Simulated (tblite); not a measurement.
C8H8S (charge +1 and doublet state).
Z-matrix (Å and degrees, GFN2-xTB geometry), rows numbered from 1:
```
C 
C   1  1.4891
S   2  1.6487  1  116.06
C   2  1.4318  1  121.20  3  -179.93
C   4  1.4112  2  118.89  1  -179.50
C   5  1.3709  4  120.79  2   179.83
C   6  1.3926  5  120.26  4     0.05
C   7  1.3909  6  119.80  5     0.10
C   8  1.3788  7  120.30  6    -0.18
H   1  1.0882  2  111.95  3     0.25
H   1  1.0917  2  109.76  3  -120.38
H   1  1.0917  2  109.77  3   121.05
H   5  1.0867  4  117.56  2    -0.20
H   6  1.0804  5  120.17  4  -179.93
H   7  1.0791  6  120.17  5  -179.95
H   8  1.0792  7  119.70  6   179.78
H   9  1.0799  4  120.20  2     0.17
```

All values are computed: GFN2-xTB (tblite) harmonic vibrations without scaling, gas phase. This tight-binding method is rough: wavenumbers can miss measured ones by several per cent, in bad cases by 10 to 20. One conformer, not necessarily the lowest. Open shells enter through the occupations alone, without spin polarisation, and single modes of such species can be off by tens of per cent.

Harmonic wavenumbers (cm⁻¹): 62.1, 124.7, 151.2, 164.1, 278.4, 350.8, 358.4, 388.3, 464.9, 497.6, 559.3, 579.0, 690.8, 746.0, 813.0, 844.8, 895.0, 913.0, 932.0, 951.9, 957.8, 1059.3, 1064.2, 1093.3, 1137.4, 1151.8, 1170.0, 1240.2, 1275.0, 1331.2, 1346.7, 1407.2, 1417.6, 1418.7, 1431.8, 1502.8, 1560.2, 2982.9, 2986.9, 2996.3, 3043.7, 3078.6, 3083.1, 3100.3, 3109.9.

A = 3039, B = 968.3, C = 737.7 MHz; mass 136.035 u (most abundant isotopes); point group Cs, symmetry number 1; spin multiplicity 2.

Task: Zero-point energy?

Result: Half the sum of the wavenumbers: 28356 cm⁻¹ = 339.22 kJ/mol.

Task: Entropy at 400 K, 1 bar (ideal gas, RRHO, classical rotation)?

Result: Translation 176.24, rotation 126.60, vibration 130.53, spin (R ln 2) 5.76: S = 439.1 J/(mol K).

Task: And Cp and H(400 K) − H(0)?

Result: Cp = 185.51 J/(mol K), of which vibrations give 152.25 (their classical limit is 45 R = 374.2); H(400 K) − H(0) = 42.26 kJ/mol without the zero-point energy, 28.96 from vibrations.

Task: How do the functions run with temperature in this model?

Result: 
| T (K) | S (J/(mol K)) | Cp (J/(mol K)) | H − H(0) (kJ/mol) | G − H(0) (kJ/mol) | ln q(vib) |
| --- | --- | --- | --- | --- | --- |
| 150 | 314.7 | 84.6 | 8.48 | -38.72 | 1.86 |
| 250 | 367.1 | 124.6 | 18.90 | -72.87 | 3.82 |
| 298.15 | 390.8 | 144.9 | 25.39 | -91.11 | 4.81 |
| 600 | 526.7 | 246.2 | 85.86 | -230.16 | 11.40 |
| 900 | 637.9 | 300.9 | 168.69 | -405.42 | 17.82 |

q(vib) and H(0) count from the zero-point level.

Task: Blend soft modes into free rotors: weight 1/[1 + (100 cm⁻¹/ν̃)⁴] for the oscillator and the rest for a rotor with moment μB/(μ + B), μ = h/(8π²ν), B = 10⁻⁴⁴ kg m². What vibrational entropy results?

Result: 124.30 J/(mol K) in place of 130.53, which changes −T·S at 400 K by +2.49 kJ/mol.

Task: Which modes carry the vibrational entropy at 400 K?

Result: 62.1 cm⁻¹: 20.79; 124.7 cm⁻¹: 15.05; 151.2 cm⁻¹: 13.48; 164.1 cm⁻¹: 12.82; 278.4 cm⁻¹: 8.64; 350.8 cm⁻¹: 6.91 J/(mol K); the other 39 give 52.83 together.

Task: What must be added to the electronic energy to get the Gibbs energy at 400 K and 1 bar?

Result: ZPE + [H(400 K) − H(0)] − T·S = 339.22 + 42.26 − 175.65 = 205.83 kJ/mol.

Hindered rotation and anharmonicity are outside this model. Other conformers, if any are populated, would add a mixing term that is left out.

Hardware: Arm Neoverse V2, one thread, shared host with 32 logical CPUs at a one-minute load of 16. Cost: 0.55 s. The figure is for the frequency step alone.
